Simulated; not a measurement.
All-electron atom: Bk V in [Hg] 5f7 6p4 6f2 (not the ground configuration). Calculated with a radial shooting solver on a logarithmic mesh with Libxc functionals: scalar-relativistic Kohn-Sham, LDA (Slater exchange, Perdew-Wang correlation), spin-polarised, spherical densities, finite nucleus; open shells are filled with parallel spins first (spin-orbit coupling, left out, can overturn this in heavy ions); Fermi nuclear charge, rms radius 5.82 fm (estimated from 0.836 A^(1/3) + 0.57 fm). Some entries of the table are withheld. Estimate them.

| orbital | occ. | eigenvalue (Ry) | <r^2> (bohr^2) | <1/r> (bohr^-1) |
|---|---|---|---|---|
| 1s up | 1 | -9703.532 | 0.0002250 | 135.1 |
| 1s down | 1 | -9703.524 | 0.0002250 | 135.1 |
| 2s up | 1 | -1855.887 | 0.003336 | 31.90 |
| 2s down | 1 | -1855.878 | 0.003336 | 31.90 |
| 2p up | 3 | -1513.836 | 0.003070 | 25.85 |
| 2p down | 3 | -1513.825 | 0.003070 | 25.85 |
| 3s up | 1 | -479.7852 | 0.02139 | 11.70 |
| 3s down | 1 | -479.7073 | 0.02138 | 11.70 |
| 3p up | 3 | -385.9909 | 0.02342 | 10.02 |
| 3p down | 3 | -385.9096 | 0.02342 | 10.02 |
| 3d up | 5 | -310.8348 | 0.01959 | 9.235 |
| 3d down | 5 | -310.7679 | 0.01958 | 9.236 |
| 4s up | 1 | -129.1383 | 0.09756 | 5.128 |
| 4s down | 1 | -129.0770 | 0.09756 | 5.127 |
| 4p up | 3 | -98.54598 | 0.1155 | 4.446 |
| 4p down | 3 | -98.48789 | 0.1155 | 4.446 |
| 4d up | 5 | -69.97639 | 0.1252 | 4.015 |
| 4d down | 5 | -69.91267 | 0.1251 | 4.015 |
| 4f up | 7 | -40.52487 | 0.1204 | 3.677 |
| 4f down | 7 | -40.43965 | 0.1202 | 3.678 |
| 5s up | 1 | -32.81173 | 0.4038 | 2.358 |
| 5s down | 1 | -32.56146 | 0.4018 | 2.366 |
| 5p up | 3 | -23.07726 | 0.5174 | 2.017 |
| 5p down | 3 | -22.77110 | 0.5141 | 2.025 |
| 5d up | 5 | -13.43795 | 0.6994 | 1.693 |
| 5d down | 5 | -13.08025 | 0.6939 | 1.702 |
| 6s up | 1 | (1) | 1.805 | 1.043 |
| 6s down | 1 | (2) | 1.826 | 1.037 |
| 6p up | 3 | -5.65889 | 2.584 | 0.8535 |
| 6p down | 1 | -5.30124 | 2.651 | 0.8409 |
| 5f up | 7 | -4.57324 | 1.363 | (3) |
| 5f down | 0 | -4.17541 | 1.383 | (4) |
| 6f up | 2 | -1.52898 | (5) | 0.3781 |
| 6f down | 0 | -1.37049 | (6) | 0.3575 |

Answer. 
(1) 6s up eigenvalue (Ry): -8.20474
(2) 6s down eigenvalue (Ry): -7.80047
(3) 5f up <1/r> (bohr^-1): 1.207
(4) 5f down <1/r> (bohr^-1): 1.206
(5) 6f up <r^2> (bohr^2): 12.58
(6) 6f down <r^2> (bohr^2): 14.07

Run time: the run behind this took 0.33 s (wall time) on one thread (processor not recorded).
